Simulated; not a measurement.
Neutral oganesson, configuration [Rn] 5f14 6d10 7s2 7p6 (a chosen configuration; the ground configuration is not known). Method: Dirac Kohn-Sham, LDA (Slater exchange, Perdew-Zunger correlation), spin-unpolarised, spherical densities, point nucleus; computed with a radial shooting solver on a logarithmic mesh with Libxc functionals.

Spin-orbit splittings of the eigenvalues, e(l+1/2) - e(l-1/2), with zeta = 2 splitting/(2l+1) and mean radii in bohr:

shell  occ.  splitting (eV)  zeta (eV)  <r> j=l-1/2  <r> j=l+1/2
2p        6           14940       9962      0.02724      0.04197
3p        6            3654       2436      0.08841       0.1147
3d       10           568.8      227.5      0.09745       0.1043
4p        6            1061      707.1       0.2020       0.2494
4d       10           157.5      62.99       0.2402       0.2521
4f       14           47.15      13.47       0.2308       0.2363
5p        6           317.1      211.4       0.4100       0.5002
5d       10           42.15      16.86       0.5224       0.5473
5f       14           9.789      2.797       0.6067       0.6209
6p        6           75.86      50.58       0.8427        1.056
6d       10           6.978      2.791        1.263        1.345
7p        6           9.287      6.191        2.084        2.977

The run behind this took 0.23 s (wall time) on one thread (processor not recorded).
